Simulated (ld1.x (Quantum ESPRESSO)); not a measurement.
The numbers below are computed, except where a source is named.
## Pseudopotentials across the periodic table

Generated with ld1.x 7.5 (TM, RRKJ, ultrasoft, PAW), atompaw 4.2 or ONCVPSP 4.0.1. The cutoff is in Ry: for ld1.x and atompaw files where the sum of valence levels is converged to 10 mRy in a Bessel basis, for ONCV files where the hardest occupied wave has 1 mHa per electron of residual kinetic energy. The error is the largest all-electron minus pseudo excitation energy over each file’s own four to seven test configurations (ionisations up to +4, promotions, holes and added fractions of an electron), all of which were solved. The labels leave out finer settings (local radius, basis sizes, second energies), which also bear on the numbers. Spin-polarised tests are not counted. The rows are a selection from randomly drawn settings: files with unsolved tests, undetermined cutoffs or missed reference levels are left out.

| element | potential | cutoff (Ry) | largest error (meV) | bound ghosts |
| --- | --- | --- | --- | --- |
| Cs | TM semilocal, PBE, scalar-relativistic, rc 3.60/3.65/3.10 (spd), local p, core correction yes, reference 5d0 6s0.5 6p0.5 | 6 | -8.6 | none |
| Bi | RRKJ, PBE, scalar-relativistic, rc 1.85/1.80/1.65/1.60 (spdf), local s, core correction yes, reference 5d10 6s2 6p1 | 55 | -47 | none |
| Fm | RRKJ, PBEsol, scalar-relativistic, rc 1.65/2.30/2.10 (spd), local d, core correction yes, reference 6s2 6p6 6d0 7s0 7p0 | 55 | +1013 | none |

Question: Fill in the row for N: ultrasoft, LDA (PZ), scalar-relativistic, rc 1.10/1.10/1.00 (spd), local smoothed, core correction yes, reference 2s2 2p1.5.

Answer: cutoff 50 Ry, largest error +220 meV, bound ghosts: none.

Question: Fill in the row for Ru: PAW, LDA (PZ), non-relativistic, rc 3.00/2.10/1.35 (spd), local smoothed, core correction yes, reference 4p6 4d7 5s1 5p0.

Answer: cutoff 55 Ry, largest error +104 meV, bound ghosts: none.

Time and hardware: 5 timed runs behind this took 1.4 to 3 s of wall time each (median 1.9 s), on one thread (processor not recorded).
